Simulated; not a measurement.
Question: Name a neutral molecule of C, Si and H with HOMO energy (PBE/def2-TZVPP) between -6.45 and -6.15 eV and size of the dipole moment (PBE/def2-TZVPP) between 0.70 and 1.00 D (PBE0-D4/def2-TZVP geometry).

Answer: `C#CC[SiH3]` (-6.32 eV, 0.71 D); `C=CC1=C[SiH2]1` (-6.23 eV, 0.79 D); `C=C1CC1[SiH3]` (-6.32 eV, 0.78 D); `C#CC[SiH2]C` (-6.20 eV, 0.77 D); `C=C=C[SiH2]C` (-6.29 eV, 0.73 D); `C=C([SiH3])C[SiH3]` (-6.30 eV, 0.81 D). Other molecules can fit too; these were computed, each in one conformer that needn't be the lowest.

Wall times of runs on species here: PBE0-D4/def2-TZVP vibrational analysis (4 runs), 1.9 to 4.7 min each. They ran on 2 to 4 threads of various AMD EPYC, Arm Neoverse and Intel Xeon processors. Shared hosts; development build.
